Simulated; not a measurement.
Species: Es3+. Configuration: [Rn] 5f(5/2: 6, 7/2: 3) 6d(3/2: 1, 5/2: 0) (not the ground configuration).

All-electron calculation, Dirac Kohn-Sham, PBE, spin-unpolarised, spherical densities, finite nucleus; Fermi nuclear charge, rms radius 5.85 fm (estimated from 0.836 A^(1/3) + 0.57 fm). Program: a radial shooting solver on a logarithmic mesh with Libxc functionals.

Energy parts (eV):
| part | energy |
|---|---|
| total | -924307.84 |
| kinetic | 1181294.22 |
| electron-nucleus | -2428537.38 |
| Hartree | 337866.50 |
| exchange-correlation | -14931.17 |

Orbitals (lengths in bohr, moments of r in powers of bohr):
orbital  occ.  eigenvalue (eV)      <r^2>  small-component weight
1s1/2       2        -138621.9  0.0002116                1.51e-01
2s1/2       2        -26667.79   0.003076                3.62e-02
2p1/2       2        -25820.78   0.002077                3.65e-02
2p3/2       4        -20271.95   0.003233                2.98e-02
3s1/2       2        -6911.978    0.01996                1.26e-02
3p1/2       2        -6516.075    0.01776                1.26e-02
3p3/2       4        -5213.195    0.02379                1.06e-02
3d3/2       4        -4587.833    0.01768                1.05e-02
3d5/2       6        -4335.543    0.01926                1.00e-02
4s1/2       2        -1859.192    0.09117                4.70e-03
4p1/2       2        -1674.890    0.08996                4.60e-03
4p3/2       4        -1322.808     0.1158                3.84e-03
4d3/2       4        -1030.954     0.1130                3.63e-03
4d5/2       6        -968.0862     0.1209                3.45e-03
4f5/2       6        -583.6012     0.1100                3.11e-03
4f7/2       8        -566.2512     0.1137                3.04e-03
5s1/2       2        -452.0581     0.3742                1.62e-03
5p1/2       2        -376.2321     0.3991                1.52e-03
5p3/2       4        -285.7388     0.5135                1.24e-03
5d3/2       4        -174.3234     0.6212                1.02e-03
5d5/2       6        -160.8170     0.6677                9.61e-04
6s1/2       2         -89.9779      1.757                4.09e-04
6p1/2       2         -66.7205      2.140                3.35e-04
6p3/2       4         -51.3464      2.924                2.44e-04
5f5/2       6         -38.9314      1.324                5.37e-04
5f7/2       3         -36.9368      1.399                5.13e-04
6d3/2       1         -25.6370      5.548                1.25e-04
6d5/2       0         -24.4206      6.042                1.14e-04

The highest occupied level is 6d3/2 at -25.637 eV. The density falls to 0.001 e/bohr^3 at r = 3.57 bohr. The electron density at the nucleus is 1.12e+07 e/bohr^3.

The run behind this took 0.21 s of wall time on one thread (processor not recorded).
